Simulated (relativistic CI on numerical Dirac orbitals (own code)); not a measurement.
Computed by Dirac-Coulomb-Breit CI, separate exchange-only KLI orbitals for each configuration, a model potential for QED, unscaled Slater integrals (own radial code, finite nucleus).

Configurations in the expansion (outside the closed core [Ne]): 3s2.3p6.3d10, 3s2.3p6.3d9.4s, 3s2.3p6.3d9.4p, 3s2.3p6.3d9.4d, 3s2.3p5.3d10.4s, 3s2.3p6.3d9.4f, 3s2.3p6.3d8.4s2, 3s2.3p6.3d8.4s.4p, 3s2.3p5.3d10.4p, 3s2.3p6.3d8.4s.4d, 3s2.3p6.3d9.5s, 3s2.3p6.3d8.4p2, 3s2.3p5.3d9.4s2, 3s2.3p5.3d10.4d, 3s2.3p6.3d9.5p, 3s2.3p5.3d10.4f, 3s2.3p6.3d8.4p.4d, 3s2.3p5.3d9.4s.4p, 3s2.3p6.3d9.5d, 3s.3p6.3d10.4s, 3s2.3p6.3d9.5f, 3s2.3p6.3d9.5g, 3s2.3p6.3d8.4d2, 3s2.3p5.3d9.4s.4d, 3s2.3p5.3d9.4p2, 3s2.3p4.3d10.4s2, 3s.3p6.3d10.4p, 3s2.3p6.3d9.6s, 3s.3p6.3d9.4s2, 3s2.3p5.3d10.5s, 3s2.3p6.3d9.6p, 3s2.3p5.3d9.4p.4d, 3s2.3p6.3d9.6d, 3s2.3p4.3d10.4s.4p, 3s2.3p5.3d10.5p, 3s.3p6.3d10.4d. Levels of other configurations are missing.

At this charge energies of transitions that change n are usually good to better than 1 %, and those within a shell (Δn = 0) to a few per cent.

Outline of the computed level scheme of Cn LXXXV. Lowest level of each configuration: 3s2.3p6.3d10 1S_0 at 0.00 eV; 3s2.3p6.3d9.4s 3D_3 at 3945.24 eV; 3s2.3p6.3d9.4p 3P°_2 at 4149.70 eV; 3s2.3p5.3d10.4s 3P°_2 at 5097.27 eV; 3s2.3p5.3d10.4p 3P_1 at 5301.16 eV; 3s2.3p6.3d9.4d 3G_4 at 5420.78 eV; 3s2.3p6.3d9.4f 3P°_0 at 5864.91 eV.

Some strong electric-dipole decays among the lowest 45 levels: 3s2.3p5.3d10.4s 1P°_1 → 3s2.3p6.3d10 1S_0 (3.1e+14 s⁻¹); 3s2.3p6.3d9.4p 3D°_1 → 3s2.3p6.3d10 1S_0 (8.6e+13 s⁻¹); 3s2.3p6.3d9.4d 3P_1 → 3s2.3p6.3d9.4p 3P°_2 (3.9e+13 s⁻¹); 3s2.3p6.3d9.4p 1P°_1 → 3s2.3p6.3d9.4s 1D_2 (3.8e+13 s⁻¹); 3s2.3p6.3d9.4d 3G_3 → 3s2.3p6.3d9.4p 3F°_2 (3.1e+13 s⁻¹); 3s2.3p6.3d9.4d 3G_4 → 3s2.3p6.3d9.4p 3F°_3 (3.0e+13 s⁻¹); 3s2.3p6.3d9.4p 3F°_3 → 3s2.3p6.3d9.4s 3D_2 (2.7e+13 s⁻¹); 3s2.3p6.3d9.4p 3F°_4 → 3s2.3p6.3d9.4s 3D_3 (2.7e+13 s⁻¹).

LS names give the leading component of a level, which can be under half, so a name can repeat, a term be missing and a line seem to break the LS rules.

Cost: the run behind this needed 4.4 s (wall time) on one thread (processor not recorded).
